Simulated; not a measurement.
Cd(CN)2 (CdC2N2), relaxed as a singlet with RKS r2SCAN-D4/def2-SVP, starting from the GFN2-xTB geometry. Force threshold 0.02 eV/Å.

In the def2 sets Cd takes a core potential; there is no spin–orbit coupling.

Start:

```xyz
5

Cd   -0.013    0.012    0.030
C    -0.760   -1.941    0.437
N    -1.159   -2.994    0.650
C     0.756    1.944   -0.431
N     1.175    2.979   -0.687
```

```csv
step,energy (eV),largest force component (eV/Å),SCF passes
1,-9611.2239,3.842,27
2,-9611.3862,0.293,29
3,-9611.3869,0.013,32
```

Force components are those of the run's own axes.

End:

```csv
atom,x (Å),y (Å),z (Å)
Cd1,-0.003,0.002,0.006
C2,-0.728,-1.860,0.419
N3,-1.140,-2.927,0.649
C4,0.725,1.863,-0.413
N5,1.145,2.922,-0.660
```

By distances, no bond broke or formed. The bond that changes most is Cd1–C2, from 2.13 to 2.04 Å (atoms count from 1).

No frequencies were taken in this run, so the end may be a saddle point.

Hardware: 4 threads of Arm Neoverse V2 on a shared host. Wall time 4.9 s.
